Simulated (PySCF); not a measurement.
**Magnetic susceptibility: `C[Si](C)(C)O[SiH2]O`, C3H12O2Si2**

Molfile (atoms numbered from 1):
```
C3H12O2Si2
     RDKit          3D

 19 18  0  0  0  0  0  0  0  0999 V2000
   -0.9134   -1.5503    1.3237 C   0  0  0  0  0  0  0  0  0  0  0  0
   -0.5802   -0.1106    0.1229 Si  0  0  0  0  0  4  0  0  0  0  0  0
   -1.3424   -0.4309   -1.5912 C   0  0  0  0  0  0  0  0  0  0  0  0
   -1.2053    1.5463    0.8195 C   0  0  0  0  0  0  0  0  0  0  0  0
    1.0462   -0.0447   -0.0219 O   0  0  0  0  0  0  0  0  0  0  0  0
    2.3916    0.6166   -0.6470 Si  0  0  0  0  0  4  0  0  0  0  0  0
    3.6572   -0.2212   -0.0767 O   0  0  0  0  0  0  0  0  0  0  0  0
   -0.4482   -1.3764    2.2896 H   0  0  0  0  0  0  0  0  0  0  0  0
   -0.5239   -2.4873    0.9366 H   0  0  0  0  0  0  0  0  0  0  0  0
   -1.9779   -1.6808    1.4906 H   0  0  0  0  0  0  0  0  0  0  0  0
   -1.0842    0.3631   -2.2858 H   0  0  0  0  0  0  0  0  0  0  0  0
   -0.9850   -1.3642   -2.0159 H   0  0  0  0  0  0  0  0  0  0  0  0
   -2.4252   -0.4857   -1.5415 H   0  0  0  0  0  0  0  0  0  0  0  0
   -0.9456    2.3685    0.1591 H   0  0  0  0  0  0  0  0  0  0  0  0
   -0.7672    1.7577    1.7901 H   0  0  0  0  0  0  0  0  0  0  0  0
   -2.2839    1.5478    0.9392 H   0  0  0  0  0  0  0  0  0  0  0  0
    2.3727    0.4606   -2.0958 H   0  0  0  0  0  0  0  0  0  0  0  0
    2.4789    1.9982   -0.1862 H   0  0  0  0  0  0  0  0  0  0  0  0
    3.5259   -0.8973    0.5830 H   0  0  0  0  0  0  0  0  0  0  0  0
  1  2  1  0
  2  3  1  0
  2  4  1  0
  2  5  1  0
  5  6  1  0
  6  7  1  0
  1  8  1  0
  1  9  1  0
  1 10  1  0
  3 11  1  0
  3 12  1  0
  3 13  1  0
  4 14  1  0
  4 15  1  0
  4 16  1  0
  6 17  1  0
  6 18  1  0
  7 19  1  0
M  END
```

Computed with GIAO revPBE/6-31G magnetisability, rotational g tensor and spin-rotation constants, non-relativistic, gas phase (PySCF). Geometry: GFN2-xTB.

(1) What are the magnetisability and the molar susceptibility?

(2) Split it along the inertial axes a, b, c into diamagnetic and paramagnetic parts about the centre of mass, with the quadrupole moment.

(3) And the rotational g tensor?

Answers

(1) Isotropic -1534 × 10⁻³⁰ J/T², or -92.4 × 10⁻⁶ cm³/mol; principal values -1586, -1514, -1502 × 10⁻³⁰ J/T², anisotropy 79 × 10⁻³⁰ J/T² (root of half the summed squared differences of the principal values). The susceptibility is in cgs units.

(2) 
```
axis  χ (10⁻⁶ cm³/mol)  diamagnetic (10⁻⁶ cm³/mol)  paramagnetic (10⁻⁶ cm³/mol)  summed x² of all electrons (Å²)  quadrupole Θ (D Å)
   a             -95.5                      -626.9                        531.4                            267.2               -8.46
   b             -90.5                     -1423.8                       1333.4                             79.3               +7.47
   c             -91.2                     -1469.9                       1378.8                             68.4               +0.99
```
Anisotropies 2χaa − χbb − χcc = -9.4 and 2χbb − χaa − χcc = +5.8 × 10⁻⁶ cm³/mol. Θ is traceless in Buckingham's convention.

(3) 
```tsv
axis	rotational constant (GHz)	g	nuclear part	electronic part
a	2.6424	-0.0070	0.6527	-0.6596
b	0.9354	-0.0088	0.5771	-0.5859
c	0.9016	-0.0066	0.5774	-0.5840
```
Asymmetric top; isotopes 12C, 1H, 16O, 28Si; no vibrational averaging.

Timing: the PySCF run behind this (19 atoms in its input) needed 26 s of wall time on one thread of Arm Neoverse V1, with a peak memory of 0.55 GiB. The host was shared, so the time is rough.
